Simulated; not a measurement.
Candidate structures and what became of them. C2H7ClSi, drawn as [SiH3]CCCl. Multiplicity 1 throughout.

Atoms are numbered as in this geometry, which each start damages in one way:

```xyz
11

Si    -1.4702     0.0285     0.0616
C      0.2450    -0.5270    -0.4623
C      1.3451     0.1992     0.3105
Cl     1.4719     1.9086    -0.1883
H     -2.4786    -0.7396    -0.6833
H     -1.6426    -0.2066     1.5028
H     -1.6395     1.4604    -0.2266
H      0.3692    -0.3573    -1.5527
H      0.3238    -1.6173    -0.2675
H      1.1571     0.1431     1.4040
H      2.3188    -0.2919     0.1017
```
Charge 0, spin multiplicity 1.

A. all coordinates scaled by 0.85
B. positions of Si1 and C2 exchanged
C. all coordinates scaled by 1.40
D. H10 moved onto Si1
E. bond Si1-H6 stretched by 0.5 A

### Question
Say which proposals end with the intended bond graph after optimisation with PBE0/def2-TZVP, restricted.

### Answer
A, C, E. The others end as: B → C[SiH2]CCl; D → separated C2H3Cl + H4Si (closest contact H···H 3.4 Å), C=CCl.[SiH4].

|  | first stationary point | ΔE (kcal/mol) |
|---|---|---|
| A | minimum | 9.2 |
| B | minimum | 0.0 |
| C | minimum | 9.2 |
| D | minimum of the loosely bound pieces | 41.3 |
| E | minimum | 9.2 |

ΔE is the electronic energy of the final structure above the lowest one found. Bonds are judged by distance (1.2 times the sum of covalent radii, 1.32 for bridging hydrogen, 1.5 where pieces are held stiffly; atoms across a flat four-ring of two O, N, S or halogen bridges, and doubly bridged s-block atoms, are not joined). An optimiser finds the nearest stationary point, so a lower structure may exist.
D: Distances between the pieces and their soft modes are only loosely converged.
